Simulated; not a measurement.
Values are calculated unless marked as measured or tabulated.
Os+, 75 electrons, occupied as [Xe] 4f14 5d6 6s1 (the NIST ground configuration).

Level of theory: scalar-relativistic Kohn-Sham, HCTH/407, spin-polarised, spherical densities, point nucleus; open shells are filled with parallel spins first (spin-orbit coupling, left out, can overturn this in heavy ions) (a radial shooting solver on a logarithmic mesh with Libxc functionals).

Energy parts (eV):
part                       energy
total                  -469768.68
kinetic                 520720.49
electron-nucleus      -1163684.62
Hartree                 182680.49
exchange-correlation     -9485.04

Orbitals (lengths in bohr, moments of r in powers of bohr; r(max) is where P^2 peaks; r(90%) holds 90 % of the orbital's charge):
orbital,occ.,eigenvalue (eV),<r>,r(max),r(90%)
1s up,1,-73870.02,0.01774,0.01103,0.0323
1s down,1,-73870.01,0.01774,0.01103,0.0323
2s up,1,-12882.79,0.07490,0.06340,0.116
2s down,1,-12882.54,0.07489,0.06340,0.116
2p up,3,-11222.52,0.06727,0.05219,0.110
2p down,3,-11222.32,0.06727,0.05219,0.110
3s up,1,-3006.175,0.1939,0.1787,0.284
3s down,1,-3006.066,0.1939,0.1787,0.284
3p up,3,-2518.579,0.1945,0.1773,0.291
3p down,3,-2518.461,0.1945,0.1773,0.291
3d up,5,-1974.322,0.1761,0.1443,0.273
3d down,5,-1974.136,0.1761,0.1443,0.273
4s up,1,-641.5760,0.4316,0.4046,0.619
4s down,1,-641.3515,0.4316,0.4046,0.619
4p up,3,-481.5067,0.4590,0.4249,0.666
4p down,3,-481.2986,0.4590,0.4249,0.666
4d up,5,-282.8548,0.4883,0.4341,0.730
4d down,5,-282.6081,0.4881,0.4342,0.730
5s up,1,-101.0670,1.008,0.9142,1.44
5s down,1,-98.9880,0.9997,0.9101,1.43
4f up,7,-61.7129,0.5554,0.4046,0.907
4f down,7,-61.2625,0.5521,0.4044,0.899
5p up,3,-60.5554,1.171,1.033,1.71
5p down,3,-57.7715,1.158,1.025,1.68
5d up,5,-15.8004,1.721,1.352,2.67
6s up,1,-14.1482,2.684,2.352,3.90
6s down,0,-12.7593,3.089,2.658,4.50
5d down,1,-12.3483,1.849,1.333,3.04

The highest occupied level is 5d down at -12.348 eV. The configuration is held as typed, so some empty levels lie below it. Spin moment in Bohr magnetons: 5. Summed over all electrons, <r^2> = 51.91 bohr^2, which gives a Langevin (diamagnetic) susceptibility term of -41.1 x 10^-6 cm^3/mol. For comparison, the ionisation energy in NIST's Atomic Spectra Database is 17 eV (semi-empirical). In exact Kohn-Sham theory the highest level is minus the ionisation energy, but local and semilocal functionals leave it too shallow, through self-interaction and a potential that decays too fast; potentials with the right tail come closer.

Cost: the calculation behind this needed 0.44 s on one thread of Intel Xeon Platinum 8488C. The host was shared with other jobs.
